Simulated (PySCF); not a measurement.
Ga(H)(Cl)2(SH2) (Cl₂GaH₃S), SMILES S.[GaH]([Cl])[Cl] (of its parts, which are bonded in the computed structure), neutral, multiplicity 1.

Geometry optimised at r2SCAN-D4/def2-SVP. The structure was generated by enumeration; whether it is a known compound was not checked.

Two levels are set side by side: PBE/def2-TZVP (PySCF) and B3LYP/def2-TZVP (PySCF). Same geometry, gas phase. Differences are taken from unrounded values.

```json
[
 {"quantity": "orbital gap (eV)", "B3LYP": "7.12"},
 {"quantity": "highest occupied level (eV)", "B3LYP": "-8.27"},
 {"quantity": "lowest empty level (eV)", "B3LYP": "-1.15"},
 {"quantity": "dipole moment (D)", "B3LYP": "3.74"},
 {"quantity": "mean polarisability (bohr³)", "B3LYP": "72.7"}
]
```

Q: What does PBE give, and how far is it from B3LYP? (Estimate from the structure and the level; the computed values follow.)

A: 
```json
[
 {"quantity": "orbital gap (eV)", "PBE": "5.31", "PBE minus B3LYP": "-1.80"},
 {"quantity": "highest occupied level (eV)", "PBE": "-7.19", "PBE minus B3LYP": "1.08"},
 {"quantity": "lowest empty level (eV)", "PBE": "-1.87", "PBE minus B3LYP": "-0.72"},
 {"quantity": "dipole moment (D)", "PBE": "3.67", "PBE minus B3LYP": "-0.06"},
 {"quantity": "mean polarisability (bohr³)", "PBE": "74.9", "PBE minus B3LYP": "2.3"}
]
```

PBE's occupied levels lie high since its potential decays too fast outside the molecule; exact exchange lowers them and widens the gap. PBE's more diffuse valence density responds more strongly to a field. Differences between two approximate levels are no errors against the true value.

Rough cost on one machine, each run with all the roots and properties that it gave: B3LYP against PBE within a factor of 2.
